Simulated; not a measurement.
`C=C[SiH2]CN` + HCl → `C=CCl` + `NC[SiH3]`  (substitution at a C–Si bond)

Computed with an electronic-structure code on PBE0-D4/def2-TZVP structures; ΔE is electronic, products minus reactants. CBS: MP2 limit from def2 TZ/QZ plus the TZ coupled-cluster correction, frozen cores. This one scheme is used for every species. DFT in def2-TZVPP. B3LYP here is the variant with VWN-RPA as its local correlation; programs differ in this. HSE06 is defined as in plane-wave codes. Each species was taken in one conformer, which may not be the lowest.

| level | ΔE (kcal/mol) | difference from CCSD(T)/CBS |
| --- | --- | --- |
| LDA (SPW92) | 10.4 | -2.5 |
| revPBE-D4 | 11.2 | -1.7 |
| BLYP-D4 | 11.1 | -1.8 |
| PBE0-D4 | 11.7 | -1.2 |
| B3LYP-D4 | 11.6 | -1.3 |
| r2SCANh-D4 | 11.8 | -1.1 |
| r2SCAN0-D4 | 12.0 | -0.9 |
| HSE06-D4 | 11.7 | -1.2 |
| BHLYP-D4 | 12.3 | -0.6 |
| CAM-B3LYP-D4 | 11.6 | -1.3 |
| ωB97X-V | 11.4 | -1.5 |
| ωB97M-V | 12.1 | -0.8 |
| B2PLYP | 11.3 | -1.6 |
| PBE-QIDH | 12.1 | -0.8 |
| PBE | 10.0 | -2.9 |
| revPBE | 9.7 | -3.2 |
| BLYP | 9.3 | -3.6 |
| r2SCAN | 11.2 | -1.7 |
| PBE0 | 10.8 | -2.1 |
| B3LYP | 10.1 | -2.8 |
| r2SCANh | 11.4 | -1.5 |
| r2SCAN0 | 11.6 | -1.3 |
| HSE06 | 10.8 | -2.1 |
| BHLYP | 10.9 | -2.0 |
| CAM-B3LYP | 10.6 | -2.3 |
| LC-ωPBE | 11.1 | -1.8 |
| HF/def2-SVP | 11.5 | -1.4 |
| MP2/def2-SVP | 12.2 | -0.7 |
| CCSD/def2-SVP | 11.8 | -1.1 |
| HF/def2-TZVPP | 11.1 | -1.8 |
| MP2/def2-TZVPP | 13.0 | 0.1 |
| SCS-MP2/def2-TZVPP | 12.2 | -0.7 |
| CCSD/def2-TZVPP | 12.9 | 0.0 |
| CCSD(T)/def2-TZVPP | 12.9 | 0.0 |
| HF/def2-QZVPP | 11.0 | -1.9 |
| MP2/def2-QZVPP | 12.9 | 0.0 |
| SCS-MP2/def2-QZVPP | 12.2 | -0.7 |
| HF/CBS(def2) | 11.0 | -1.9 |
| MP2/CBS(def2) | 12.9 | 0.0 |
| CCSD/CBS(def2) | 12.9 | 0.0 |
| CCSD(T)/CBS | 12.9 | 0 |

Largest T1 diagnostic among the species: 0.011.

From PBE to PBE0 (25 % exact exchange), in def2-TZVPP and without D4, ΔE moves by +0.8 kcal/mol. At CCSD(T), def2-SVP lies −1.1 kcal/mol from the extrapolated value and def2-TZVPP +0.0 kcal/mol.

CCSD(T)/CBS has its own doubt, a few kJ/mol and more with outer-core shells, so smaller differences from it don't rank the levels.

Wall times of runs on species here (2 to 14 atoms): CCSD(T)/def2-SVP single point (4 runs), 0.1 to 11 s each; PBE-D4/def2-TZVPP single point (4 runs), 0.25 to 4.9 s each; LC-wPBE/def2-TZVPP single point (3 runs), 0.55 to 5.5 s each; wB97X-V/def2-TZVPP single point (4 runs), 0.6 to 12 s each; PBE0-D4/def2-TZVP relaxation (4 runs), 0.65 to 72 s each; PBE0-D4/def2-TZVP vibrational analysis (4 runs), 1.5 s to 6.5 min each. They ran on 2 to 4 threads of Arm Neoverse V2 or Intel Xeon Platinum 8488C (where recorded). Some hosts were shared with other jobs. The program was a development build.
